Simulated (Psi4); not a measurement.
mercury atom (Hg), singlet (core potentials on Hg).

Psi4 was given this input:
```
memory 2 GB

molecule mol {
0 1
  Hg    0.000000    0.000000    0.000000
}

set basis def2-tzvpd
set reference rhf

energy('scf')
print_variables()
```

Problem. What does this run give for the number of basis functions and the total energy?

Solution. 
| Quantity | Value |
|---|---|
| number of basis functions | 46 |
| total energy | -152.5543 Eh |
